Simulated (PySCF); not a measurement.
Field gradients from PBE0/pcSseg-1 densities (PySCF, non-relativistic) at GFN2-xTB geometries, isolated species, one conformer each; χzz is the principal value of largest magnitude, with Q(14N) = 0.02044 b, Q(17O) = −0.0256 b. Where η is near 1, a small change in the tensor can flip the sign of χzz. GFN2-xTB bond lengths can be off by several hundredths of an ångström, more for odd bonds, and the gradients follow them. The small basis limits the accuracy of the gradients.

(1) These 14N couplings (χzz in MHz, η) are listed in rising order: (-6.056, 0.23); (-4.987, 0.62); (-4.552, 0.07); (-2.837, 0.46); (2.362, 0.65); (2.671, 0.51). Assign them to: N9 (pyrrole-type nitrogen) in `[CH3:1][Si:2]([CH3:3])([CH3:4])[c:5]1[cH:6][n:7][n:8][nH:9]1`; N9 (pyridine-type nitrogen) in `[CH3:1][CH2:2][CH2:3][n:4]1[cH:5][c:6]([SiH3:7])[n:8][n:9]1`; N5 (pyrrole-type nitrogen) in `[CH3:1][Si:2]([CH3:3])([CH3:4])[n:5]1[cH:6][n:7][cH:8][n:9]1`; N6 (pyrrole-type nitrogen) in `[CH3:1][c:2]1[cH:3][n:4][n:5][n:6]1[SiH:7]([CH3:8])[CH3:9]`; the sulfonyl-bound nitrogen of `CCN(S(=O)(=O)F)S(=O)(=O)F`; the nitrile nitrogen of `N#CCCP1C=CCC=C1`.

(2) Rank these 17O sites by the size of the quadrupole coupling, smallest first.
A. O7 (carbonyl oxygen) in `[CH3:1][O:2]/[C:3](=[CH:4]\[Cl:5])[C:6](=[O:7])[Cl:8]`
B. O4 (sulfonyl oxygen) in `[CH3:1][CH2:2][S:3](=[O:4])(=[O:5])[N-:6][S:7](=[O:8])(=[O:9])[CH:10]([F:11])[F:12]`
C. The sulfonyl oxygen of `CCN(S(=O)(=O)F)S(=O)(=O)F`
D. The siloxane oxygen of `C=N[SiH2]O[SiH3]`
E. O2 (ether oxygen) in `[CH3:1][O:2][C@H:3]([C:4]#[N:5])[c:6]1[cH:7][n:8][o:9][cH:10]1`

Results:

(1) -6.056 MHz, η 0.23: the sulfonyl-bound nitrogen of `CCN(S(=O)(=O)F)S(=O)(=O)F`; -4.987 MHz, η 0.62: N9 (pyridine-type nitrogen) in `[CH3:1][CH2:2][CH2:3][n:4]1[cH:5][c:6]([SiH3:7])[n:8][n:9]1`; -4.552 MHz, η 0.07: the nitrile nitrogen of `N#CCCP1C=CCC=C1`; -2.837 MHz, η 0.46: N9 (pyrrole-type nitrogen) in `[CH3:1][Si:2]([CH3:3])([CH3:4])[c:5]1[cH:6][n:7][n:8][nH:9]1`; 2.362 MHz, η 0.65: N6 (pyrrole-type nitrogen) in `[CH3:1][c:2]1[cH:3][n:4][n:5][n:6]1[SiH:7]([CH3:8])[CH3:9]`; 2.671 MHz, η 0.51: N5 (pyrrole-type nitrogen) in `[CH3:1][Si:2]([CH3:3])([CH3:4])[n:5]1[cH:6][n:7][cH:8][n:9]1`.

(2) D (6.639 MHz), C (7.737 MHz), B (8.478 MHz), A (9.944 MHz), E (12.58 MHz).

All sites together:

```tsv
nucleus	site	Vzz (au)	η	χzz (MHz)
14N	N9 (pyrrole-type nitrogen) in [CH3:1][Si:2]([CH3:3])([CH3:4])[c:5]1[cH:6][n:7][n:8][nH:9]1	-0.591	0.46	-2.837
14N	N9 (pyridine-type nitrogen) in [CH3:1][CH2:2][CH2:3][n:4]1[cH:5][c:6]([SiH3:7])[n:8][n:9]1	-1.038	0.62	-4.987
14N	N5 (pyrrole-type nitrogen) in [CH3:1][Si:2]([CH3:3])([CH3:4])[n:5]1[cH:6][n:7][cH:8][n:9]1	0.556	0.51	2.671
14N	N6 (pyrrole-type nitrogen) in [CH3:1][c:2]1[cH:3][n:4][n:5][n:6]1[SiH:7]([CH3:8])[CH3:9]	0.492	0.65	2.362
14N	the sulfonyl-bound nitrogen of CCN(S(=O)(=O)F)S(=O)(=O)F	-1.261	0.23	-6.056
14N	the nitrile nitrogen of N#CCCP1C=CCC=C1	-0.948	0.07	-4.552
17O	O7 (carbonyl oxygen) in [CH3:1][O:2]/[C:3](=[CH:4]\[Cl:5])[C:6](=[O:7])[Cl:8]	-1.653	0.48	9.944
17O	the sulfonyl oxygen of CCN(S(=O)(=O)F)S(=O)(=O)F	1.286	0.24	-7.737
17O	O2 (ether oxygen) in [CH3:1][O:2][C@H:3]([C:4]#[N:5])[c:6]1[cH:7][n:8][o:9][cH:10]1	-2.092	0.97	12.58
17O	O4 (sulfonyl oxygen) in [CH3:1][CH2:2][S:3](=[O:4])(=[O:5])[N-:6][S:7](=[O:8])(=[O:9])[CH:10]([F:11])[F:12]	1.410	0.03	-8.478
17O	the siloxane oxygen of C=N[SiH2]O[SiH3]	1.104	0.04	-6.639
```

Timing: 10 timed runs behind this (PBE0/pcSseg-1 NMR shielding; inputs of 12 to 20 atoms) needed 17 s to 2.6 min of wall time each (median 89 s), on one thread of various Arm Neoverse and Intel Xeon processors (where recorded). Some hosts were shared, so the times are rough.
